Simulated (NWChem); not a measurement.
```json
[
 {"": "A", "SMILES": "[Cl][Cd][SiH3]", "formula": "CdSiH3Cl", "geometry optimised at": "PBE0/def2-SVP"},
 {"": "B", "SMILES": "I[Se]Cl", "formula": "SeICl", "geometry optimised at": "PBE0/def2-SVP"},
 {"": "C", "SMILES": "Br[Se]I", "formula": "SeIBr", "geometry optimised at": "PBE0/def2-SVP"},
 {"": "D", "SMILES": "I[Se]I", "formula": "SeI2", "geometry optimised at": "PBE0/def2-SVP"}
]
```

**Question.** Rank by dipole moment, lowest first, as NWChem gives it at TPSSh/def2-SVP; def2 core potentials past Kr.

**Answer.** D (0.11 D), C (0.59 D), B (0.98 D), A (2.45 D)
